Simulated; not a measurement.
CH4FGaSe: which of these isomers lies lowest?

2 of its isomers, all singlets with charge 0: A = `[CH3][Ga]([F])[SeH]`; B = `C[Se][GaH][F]`.

Shapes, held fixed at every level: PBE0-D4/def2-TZVP. Flexible molecules stand in one conformer, not always the lowest. Programs: an electronic-structure code.

Electronic energies in kJ/mol, without zero-point or thermal terms.

| level | kind | B − A |
| --- | --- | --- |
| SPW92/def2-TZVPP | LDA | +47.9 |
| r2SCAN-D4/def2-TZVPP | meta-GGA | +48.8 |
| BHLYP-D4/def2-TZVPP | global hybrid | +47.4 |
| wB97X-V/def2-TZVPP | range-separated hybrid | +47.5 |
| CCSD(T)/def2-SVP | coupled cluster or CI | +55.0 |
| CCSD/def2-SVP | coupled cluster or CI | +56.0 |
| CCSD(T)/def2-TZVPP | coupled cluster or CI | +50.2 |

The highest level, CCSD(T)/def2-TZVPP, puts A lowest of these. All levels agree on that. The B − A difference spans +47.4 to +56.0 kJ/mol over the levels. Relativity is left out for Ga, Se unless named. Correlated rows may include outer-core shells of Ga, Se, which these sets cover unevenly.

Run times: 14 timed runs behind this (inputs of 8 atoms) needed 1.2 s to 2.9 min of wall time each (median 10 s), on 2 to 4 threads of AMD EPYC 7R13 (where recorded), plus one NVIDIA H100 GPU for 3 of the runs. Some hosts and some GPUs were shared, and the program was a development build.
